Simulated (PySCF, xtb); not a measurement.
tert-butylamine cation (C₄H₁₁N), SMILES NC(C)(C)C (connectivity only; charge and spin as stated), charge +1, multiplicity 2. One conformer was computed; it need not be the lowest.

Harmonic wavenumbers (cm⁻¹) from GFN2-xTB run with xtb 6.7.1 at its own minimum, in rising order: 83, 137, 222, 256, 270, 334, 396, 414, 432, 464, 750, 854, 908, 937, 938, 946, 987, 1004, 1093, 1183, 1269, 1336, 1365, 1391, 1408, 1413, 1419, 1431, 1434, 1447, 1464, 3007, 3013, 3042, 3044, 3051, 3067, 3068, 3073, 3077, 3401, 3460.

Task: What does B3LYP-D3(BJ)/def2-SVP in PySCF give at its own minimum? (The exact figures need the calculation; the answer reports its results.)

Result: 193, 232, 261, 272, 295, 338, 403, 421, 439, 649, 706, 813, 924, 946, 955, 966, 993, 1055, 1075, 1246, 1274, 1348, 1386, 1411, 1413, 1447, 1450, 1456, 1470, 1481, 1580, 3045, 3047, 3050, 3138, 3139, 3157, 3159, 3162, 3185, 3444, 3567. Paired by order, the mean absolute difference is 45 cm⁻¹ and the zero-point energies are 89.0 and 91.5 kcal/mol.
